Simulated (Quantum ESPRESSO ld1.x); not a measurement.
All-electron atom: the zirconium ion Zr5+ in [Ar] 3d10 4s2 4p5. Method: scalar-relativistic Kohn-Sham, LDA (Slater exchange, Perdew-Zunger correlation), spin-polarised, spherical densities, point nucleus; open shells are filled with parallel spins first; computed with ld1.x of Quantum ESPRESSO 7.5.

Unscreened Slater integrals over Kohn-Sham orbitals (cm^-1). They are taken over the spin-up orbitals.

integral    value
F0(4p,4p)  154410
F2(4p,4p)   81900
F0(4p,4s)  161070
G1(4p,4s)  109750
F0(4p,3d)  198870
F2(4p,3d)   47104
G1(4p,3d)   15573
G3(4p,3d)   14958
F0(4s,4s)  168890
F0(4s,3d)  214350
G2(4s,3d)   18457
F0(3d,3d)  443330
F2(3d,3d)  216920
F4(3d,3d)  137480

Derived for the open shells (J is the average intra-shell exchange parameter used in DFT+U). 4p: J = F2/5 = 16380 cm^-1.

Cost: the calculation behind this took 0.67 s on one thread (processor not recorded).
